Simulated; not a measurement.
Ideal-gas functions of BrClH2InN, SMILES `[NH2][In]([Cl])[Br]` at 400 K and 1 bar, from a frequency run at PBE0-D4/def2-TZVP.

Molar mass 246.2 g/mol, point group C1 (symmetry number 1), electronic degeneracy 1, moments of inertia 171.428, 478.384, 649.088 u Å². Harmonic wavenumbers (cm⁻¹, unscaled): 77, 102, 112, 255, 281, 370, 434, 633, 808, 1548, 3562, 3670.

Use S(trans) = R[1.5 ln M + 2.5 ln T − 1.1517]; rotational temperatures θ = 24.2544 K / I; S(rot) = R[ln(√π/σ · √(T³/θAθBθC)) + 1.5]; for each mode x = 1.438777 ν̃/T, S = R[x/(eˣ − 1) − ln(1 − e⁻ˣ)] and H = RT x/(eˣ − 1); 1 cm⁻¹ = 0.0119627 kJ/mol; R = 8.31446 J/(mol·K).

Task: By hand: the entropy, in J/(mol·K).

Result: Translation 183.6. Rotation: θ = 0.1415, 0.0507, 0.0374 K, giving 126.1. Vibration, mode by mode: 19.02, 16.70, 15.93, 9.32, 8.57, 6.53, 5.41, 3.06, 1.87, 0.21, 0.00, 0.00, in all 86.6. Electronic 0.0. Sum 396.3 J/(mol·K).

Task: By hand: H − E and G − E in kJ/mol, counted from the electronic energy.

Result: Zero-point energy ½ × 11852 × 0.0119627 = 70.9; thermal vibration 16.8; translation, rotation and pV give 4 RT = 13.3. H − E = 101.0 kJ/mol, and G − E = 101.0 − 400 × 396.3/1000 = -57.5 kJ/mol.

Vibration gives 22 % of the entropy, 51.6 J/(mol·K) of it from the modes under 150 cm⁻¹: soft modes count most, and the harmonic formula is weakest for them. The sum counts one conformer and one mirror image; others add a mixing term.

Wall-clock times of runs on this molecule (6 atoms): PBE0-D4/def2-TZVP relaxation, 28 s; PBE0-D4/def2-TZVP vibrational analysis, 94 s. They ran on 4 threads of Arm Neoverse V2. The hosts were shared, and the program was a development build.
